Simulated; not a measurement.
Basis sets compared for V(OiPr)(OMe)3 (C6H16O4V). Charge 0, multiplicity 2. Geometry PBE-D4/def2-SVP. The program on 2 threads of AMD EPYC 7R13 on a shared host and a share (18 GiB) of an NVIDIA H100 80GB HBM3; times are rough, and most runs start from earlier orbitals.

```xyz
27

C     1.658    0.662    1.379
C     2.487   -0.621    1.311
C     0.638    0.645    2.521
C    -1.752   -2.405   -0.257
C     0.732   -0.297   -3.074
C    -2.368    2.248   -0.442
O     1.014    0.882    0.122
O    -0.614   -1.595   -0.066
O    -0.373    0.136   -2.313
O    -1.892    1.018    0.053
V    -0.462    0.124   -0.531
H     2.343    1.531    1.526
H     1.821   -1.493    1.140
H     3.049   -0.784    2.253
H     3.215   -0.569    0.476
H     0.023    1.566    2.513
H    -0.041   -0.228    2.419
H     1.147    0.571    3.503
H    -2.679   -1.907    0.112
H    -1.625   -3.360    0.299
H    -1.898   -2.651   -1.335
H     1.683    0.162   -2.717
H     0.584   -0.009   -4.139
H     0.845   -1.405   -3.031
H    -1.884    3.104    0.082
H    -3.466    2.319   -0.269
H    -2.183    2.359   -1.536
```

Single mean-field runs in def2-TZVP are fitted with def2-universal-jkfit.

Binding counts from free atoms (C triplet, O triplet, V quartet, H doublet) in the same basis, without a counterpoise term.

```tsv
level	functions	energy (Eh)	HOMO (eV)	LUMO (eV)	binding per atom (eV)	wall time
PBE-D4/def2-SVP	251	-1481.9547	-3.54	-2.51	–	2.5 s
PBE0-D4/def2-SVP	251	-1481.9726	-6.35	-1.87	4.18	3.4 s
```

Problem. Estimate the rows for PBE-D4/def2-TZVP (with forces), PBE0-D4/def2-TZVP.

Solution. 
| level | functions | energy (Eh) | HOMO (eV) | LUMO (eV) | binding per atom (eV) | wall time |
| --- | --- | --- | --- | --- | --- | --- |
| PBE-D4/def2-TZVP (with forces) | 451 | -1482.6943 | -3.67 | -2.64 | – | 3.8 s |
| PBE0-D4/def2-TZVP | 451 | -1482.7052 | -6.38 | -1.86 | – | 3.3 s |
